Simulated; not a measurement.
Relaxations of different proposals for one formula. CH2N, drawn as C=[N]. Multiplicity 2 throughout.

Atoms are numbered as in this geometry, which each start damages in one way:

```xyz
4

C      0.0012    -0.0005    -0.0021
N      1.1903    -0.2441     0.0266
H     -0.7798    -0.7709    -0.0227
H     -0.4117     1.0156    -0.0018
```
Charge 0, spin multiplicity 2.

Method: Hartree-Fock/def2-TZVP, unrestricted as run.

|  | start | first stationary point | final structure | point group | ΔE (kcal/mol) |
|---|---|---|---|---|---|
| A | every atom displaced at random, sigma 0.10 A | minimum | same bonds | C2v | 0.0 |
| B | bond C1-N2 stretched by 0.5 A | minimum | same bonds | C2v | 0.0 |
| C | positions of C1 and N2 exchanged | minimum | lost C–H, C–H; formed N–H, N–H (bonds: 1 C–N, 2 H–N) | C2v | 30.6 |
| D | every atom displaced at random, sigma 0.40 A | no bound minimum reached | separated CHN + H (closest contact H···H 4.4 Å) | Cs | 45.7 |
| E | every atom displaced at random, sigma 0.30 A | minimum | same bonds | C2v | 0.0 |
| F | bond C1-H4 stretched by 0.5 A | minimum | same bonds | C2v | 0.0 |
| G | all coordinates scaled by 0.88 | minimum | same bonds | C2v | 0.0 |
| H | all coordinates scaled by 1.25 | minimum | same bonds | C2v | 0.0 |

ΔE is the electronic energy of the final structure above the lowest one found. Bonds are judged by distance (1.2 times the sum of covalent radii, 1.32 for bridging hydrogen, 1.5 where pieces are held stiffly; atoms across a flat four-ring of two O, N, S or halogen bridges, and doubly bridged s-block atoms, are not joined). These are local relaxations, not a global search.
A, B, E, F, G, H: <S²> is 0.96 against 0.75 for a pure state.
D: Which piece holds the spin is not read from the run.
D: Distances between the pieces and their soft modes are only loosely converged.
